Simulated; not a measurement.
Total energies of CuCp(PH3) (C₅H₈CuP) from the program at PBE0-D4/def2-TZVP, gas phase (1 Eh = 27.2114 eV = 2625.5 kJ/mol). The reference geometry is relaxed at r2SCAN-D4/def2-SVP.

Cartesian coordinates in Å:
```
Cu 0.1599 0.3921 0.2935
C -1.3214 -0.3238 -1.1553
C -1.3555 -1.1639 0.0000
C -0.0738 -1.7808 0.1353
C 0.7523 -1.3223 -0.9367
C -0.0189 -0.4219 -1.7343
H -2.1518 0.2686 -1.5417
H -2.2164 -1.3253 0.6501
H 0.2152 -2.4961 0.9064
H 1.7824 -1.6260 -1.1272
H 0.3196 0.0828 -2.6401
P 0.8079 2.0069 1.4784
H 2.0033 1.9179 2.2506
H -0.0082 2.5198 2.5290
H 1.1053 3.2721 0.8920
```

| state | geometry | energy (Eh) |
| --- | --- | --- |
| charge 0 singlet | reference | -2176.70989 |
| charge 1 doublet | reference | -2176.43700 |
| charge 1 doublet | relaxed at r2SCAN-D4/def2-SVP | -2176.44589 |
| free Cu atom (doublet) | – | -1640.24417 |
| free C atom (triplet) | – | -37.80537 |
| free H atom (doublet) | – | -0.50104 |
| free P atom (quartet) | – | -341.13505 |

Q: Work out the vertical ionisation energy to the doublet.

A: E(charge 1 doublet) − E(charge 0 singlet) = -2176.43700 − (-2176.70989) = 0.27289 Eh = 7.43 eV. For comparison, −ε of the highest occupied level is 5.71 eV at this level, 1.72 eV less.

Q: How much does the charge 1 doublet relax, and what is the adiabatic ionisation energy?

A: Relaxation: -2176.43700 − (-2176.44589) = 0.00889 Eh = 0.24 eV. Adiabatic ionisation energy: 0.26400 Eh = 7.18 eV, without zero-point energy. 

Q: What is the binding energy per atom against free atoms?

A: Atoms: 1 × (-1640.24417) + 5 × (-37.80537) + 8 × (-0.50104) + 1 × (-341.13505) = -2174.41439 Eh. Binding: -2174.41439 − (-2176.70989) = 2.29550 Eh = 62.46 eV, or 4.16 eV for each of 15 atoms (no zero-point energy, no counterpoise term).

Cost: 3 timed runs behind this (PBE0-D4/def2-TZVP single point; inputs of 15 atoms) took 6 to 16 s of wall time each, on one NVIDIA H100 GPU, with 2 threads of AMD EPYC 7R13. Launch command: `dft run in.yaml --threads 2 --pin off --events-out ev --progress --plain --max-ram 32768MiB --backend cuda --devices 0, --max-vram 18GiB`. The hosts and some GPUs were shared, so the times are rough. The program was a development build.
